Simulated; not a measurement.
All-electron atom: Hs+ in [Hg] 5f14 6p5 6d5 7s2 6f1 (not the ground configuration).

Method: Dirac Kohn-Sham, exchange-only LDA, spin-unpolarised, spherical densities, finite nucleus; open shells are shared between the two j in proportion to 2j + 1; Fermi nuclear charge, rms radius 5.97 fm (estimated from 0.836 A^(1/3) + 0.57 fm); computed with a radial shooting solver on a logarithmic mesh with Libxc functionals.

Energy parts (eV):
part                   energy
total             -1165360.90
kinetic            1599516.13
electron-nucleus  -3167042.87
Hartree             419017.85
exchange            -16852.00

Orbitals (lengths in bohr, moments of r in powers of bohr; r(90%) holds 90 % of the orbital's charge):
orbital      occ.  eigenvalue (eV)       <r^4>      <r>  r(90%)    <1/r>  small-component weight
1s1/2           2        -173368.7   7.890e-08  0.01053  0.0199    169.7                1.87e-01
2s1/2           2        -34617.82   9.712e-06  0.04322  0.0695    44.86                4.58e-02
2p1/2           2        -33678.95   5.163e-06  0.03388  0.0590    45.26                4.64e-02
2p3/2           4        -24856.60  0.00001386  0.04655  0.0759    27.52                3.59e-02
3s1/2           2        -9185.479   0.0003478   0.1139   0.169    15.87                1.60e-02
3p1/2           2        -8729.786   0.0002828   0.1057   0.161    15.88                1.61e-02
3p3/2           4        -6615.070   0.0005765   0.1283   0.193    11.15                1.30e-02
3d3/2           4        -5896.030   0.0003496   0.1095   0.171    11.06                1.29e-02
3d5/2           6        -5517.857   0.0004210   0.1158   0.179    10.30                1.22e-02
4s1/2           2        -2574.767    0.006599   0.2448   0.351    6.781                6.18e-03
4p1/2           2        -2354.656    0.006406   0.2405   0.349    6.698                6.11e-03
4p3/2           4        -1761.078     0.01189   0.2824   0.407    5.081                4.91e-03
4d3/2           4        -1415.709     0.01143   0.2743   0.405    4.916                4.68e-03
4d5/2           6        -1316.157     0.01332   0.2857   0.421    4.645                4.43e-03
4f5/2           6        -861.4088     0.01130   0.2656   0.405    4.426                4.08e-03
4f7/2           8        -832.5796     0.01214   0.2709   0.413    4.325                3.97e-03
5s1/2           2        -652.4234     0.09892   0.4880   0.687    3.124                2.29e-03
5p1/2           2        -556.1537      0.1097   0.4976   0.706    3.020                2.18e-03
5p3/2           4        -390.7105      0.2052   0.5824   0.826    2.389                1.70e-03
5d3/2           4        -250.0269      0.2850   0.6223   0.899    2.180                1.46e-03
5d5/2           6        -226.1570      0.3373   0.6490   0.938    2.068                1.36e-03
6s1/2           2        -122.6063       1.924    1.024    1.44    1.353                6.31e-04
6p1/2     1.66667         -89.9413       2.687    1.104    1.57    1.240                5.41e-04
5f5/2           6         -63.7753      0.9343   0.7897    1.20    1.655                9.18e-04
5f7/2           8         -59.2423       1.042   0.8097    1.24    1.610                8.79e-04
6p3/2     3.33333         -58.4668       5.918    1.340    1.92   0.9750                3.71e-04
6d3/2           2         -21.9896       21.24    1.775    2.65   0.7239                2.06e-04
7s1/2           2         -20.4124       67.08    2.465    3.52   0.5198                1.10e-04
6d5/2           3         -19.5023       27.35    1.887    2.82   0.6773                1.81e-04
7p1/2           0         -13.3105       136.9    2.911    4.22   0.4360                7.78e-05
7p3/2           0          -9.6141       317.9    3.590    5.21   0.3485                5.19e-05
7d3/2           0          -3.9684        2656    6.048    8.94   0.2054                1.82e-05
7d5/2           0          -3.7927        3144    6.336    9.32   0.1958                1.68e-05
6f5/2    0.428571          -2.0617       10110    8.266    12.6   0.1457                5.80e-06
6f7/2    0.571429          -2.0553       10270    8.314    12.6   0.1445                5.70e-06
7f5/2           0          -1.0082      134900    15.99    23.8  0.08836                3.59e-06
7f7/2           0          -1.0034      137500    16.09    23.9  0.08740                3.51e-06

The highest occupied level is 6f7/2 at -2.055 eV. The configuration is held as typed, so some empty levels lie below it. The electron density at the nucleus is 2.448e+07 e/bohr^3. The density falls to 0.001 e/bohr^3 at r = 4.25 bohr.

Timing: the run behind this needed 0.27 s of wall time on one thread (processor not recorded).
